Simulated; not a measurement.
Consider the redistribution: `Cl[CH2][GeH2][SeH]` + `C#C[SiH2]C[SiH3]` → `C#[C][GeH2][CH2]Cl` + `[SiH3]C[SiH2][SeH]`.

Calculated with an electronic-structure code (gas phase, PBE0-D4/def2-TZVP geometries, no zero-point term in ΔE). CCSD(T)/CBS is the MP2 limit (def2-TZVPP, def2-QZVPP) plus CCSD(T) − MP2 in def2-TZVPP, frozen cores. DFT in def2-TZVPP. For Ge, Se outer-core shells are correlated without core-valence functions, which leaves a few kJ/mol of doubt a bond. Scalar relativity is left out up to krypton. One conformer a species, not always the lowest.

```json
{"species": "`Cl[CH2][GeH2][SeH]`", "r2SCAN-D4 energy (Eh)": "-4979.84862"}
{"species": "`C#C[SiH2]C[SiH3]`", "r2SCAN-D4 energy (Eh)": "-697.99647"}
{"species": "`C#[C][GeH2][CH2]Cl`", "r2SCAN-D4 energy (Eh)": "-2654.40379"}
{"species": "`[SiH3]C[SiH2][SeH]`", "r2SCAN-D4 energy (Eh)": "-3023.43415"}
```

Task: Work out ΔE.

Result: ΔE = (-2654.40379) + (-3023.43415) − (-4979.84862) − (-697.99647) = 0.00715 Eh = +18.8 kJ/mol. CCSD(T)/CBS gives +13.7 kJ/mol.

Largest T1 diagnostic among the species: 0.012.

In def2-TZVPP, CCSD(T) changes the Hartree–Fock value by −8.9 kJ/mol (the triples alone add −0.7 kJ/mol) and MP2 changes it by −9.7 kJ/mol. The D4 term adds −3.6 kJ/mol with B3LYP and −2.0 kJ/mol with PBE0; it sums over pairs of atoms, weighted by their polarisabilities, and B3LYP, whose exchange is more repulsive, gets the larger term.

B3LYP here is the variant with VWN-RPA as its local correlation; programs differ in this.

Wall-clock times of runs on species here (9 to 13 atoms): PBE0-D4/def2-TZVPP single point (4 runs), 2.8 to 4.4 s each; MP2/def2-QZVPP single point (4 runs), 23 to 31 s each; PBE0-D4/def2-TZVP relaxation (4 runs), 21 to 57 s each; CCSD(T)/def2-TZVPP single point (4 runs), 2 to 4.3 min each. They ran on 4 threads of various Arm Neoverse and Intel Xeon processors. The hosts were shared, so the times are rough. The program was a development build.
